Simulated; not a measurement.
Ge(NMe2)H3 (C2H9GeN), 13 atoms. Hardware: 2 threads of Intel Xeon Platinum 8259CL on a shared host.

Correlated methods freeze 12 core orbitals; core or outer-core shells of Ge are correlated, in sets that lack core-valence functions.

(1) How many basis functions does each of these runs have, and roughly what does it cost? PBE-D4/def2-SVP, charge 0 singlet, relaxation, 7 steps; PBE0-D4/def2-SVP, charge 0 singlet, energy, from earlier orbitals; LC-ωPBE/def2-TZVP, charge 0 singlet, energy, from earlier orbitals; MP2/def2-TZVP, charge 0 singlet, energy, from earlier orbitals; CCSD(T)/def2-SVP, charge 0 singlet, energy, from earlier orbitals; CAM-B3LYP-D4/def2-TZVP, charge 0 singlet, energy, from earlier orbitals; PBE-D4/def2-TZVP, charge 0 singlet, energy and forces, from earlier orbitals; PBE0-D4/def2-TZVP, charge 0 singlet, energy, from earlier orbitals; r2SCAN-D4/def2-TZVP, charge 0 singlet, energy, from earlier orbitals; PBE-D4/def2-SVP, charge 0 singlet, energy, from earlier orbitals; PBE0-D4/def2-SVP, charge 0 singlet, energy with a search over starts; HF/STO-3G, charge 0 singlet, energy.

Results:

(1) Other jobs shared the machine, so times can vary by a factor of up to 3. A dash marks memory too small to be measured apart from the calling script's.

```tsv
run	functions	fitting or Cholesky vectors	wall time	peak host memory (GiB)
HF/STO-3G, charge 0 singlet, energy	42	521	0.35 s	–
PBE-D4/def2-SVP, charge 0 singlet, energy, from earlier orbitals	119	1361	1.9 s	–
PBE0-D4/def2-SVP, charge 0 singlet, energy, from earlier orbitals	119	1400	2.5 s	–
MP2/def2-TZVP, charge 0 singlet, energy, from earlier orbitals	195	1367	4.4 s	–
LC-ωPBE/def2-TZVP, charge 0 singlet, energy, from earlier orbitals	195	1269	4.4 s	–
PBE0-D4/def2-SVP, charge 0 singlet, energy with a search over starts	119	1400	6 s	–
r2SCAN-D4/def2-TZVP, charge 0 singlet, energy, from earlier orbitals	195	1269	6.5 s	–
PBE-D4/def2-TZVP, charge 0 singlet, energy and forces, from earlier orbitals	195	1269	7 s	–
PBE0-D4/def2-TZVP, charge 0 singlet, energy, from earlier orbitals	195	1312	7 s	–
CAM-B3LYP-D4/def2-TZVP, charge 0 singlet, energy, from earlier orbitals	195	1300	7.5 s	0.55
CCSD(T)/def2-SVP, charge 0 singlet, energy, from earlier orbitals	119	1219	15 s	0.69
PBE-D4/def2-SVP, charge 0 singlet, relaxation, 7 steps	119	1361	19 s	–
```
